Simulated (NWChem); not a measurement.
Species: AlH₃OCl₂; SMILES of its parts O.[Cl][AlH][Cl]

```xyz
7

Al    -0.1065    -0.6945     0.0000
H     -0.4209    -2.2331     0.0000
Cl     0.5924     0.2120    -1.8074
Cl     0.5924     0.2120     1.8074
O     -1.8301     0.2900     0.0000
H     -1.8477     0.8667    -0.7817
H     -1.8477     0.8667     0.7817
```
Atoms are numbered in this order, from 1.

All runs: NWChem. Coordinates come from a PBE0/def2-SVP optimisation. Vertical excitations in the gas phase; the lowest state need not have the same character in each row.

```csv
level,"lowest excitation, singlet (eV)","lowest state with f > 0.02, singlet (eV)",lowest triplet (eV),orbital gap (eV)
"PBE/def2-SVP, full TDDFT",6.13,6.83,5.97,6.05
"B3LYP/def2-SVP, full TDDFT",6.85,6.86,6.67,7.70
"BHandHLYP/def2-SVP, full TDDFT",…,…,…,…
```

Complete the blanks.


- BHandHLYP/def2-SVP, full TDDFT, lowest excitation, singlet (eV): 8.02
- BHandHLYP/def2-SVP, full TDDFT, lowest state with f > 0.02, singlet (eV): 8.02
- BHandHLYP/def2-SVP, full TDDFT, lowest triplet (eV): 7.57
- BHandHLYP/def2-SVP, full TDDFT, orbital gap (eV): 10.35
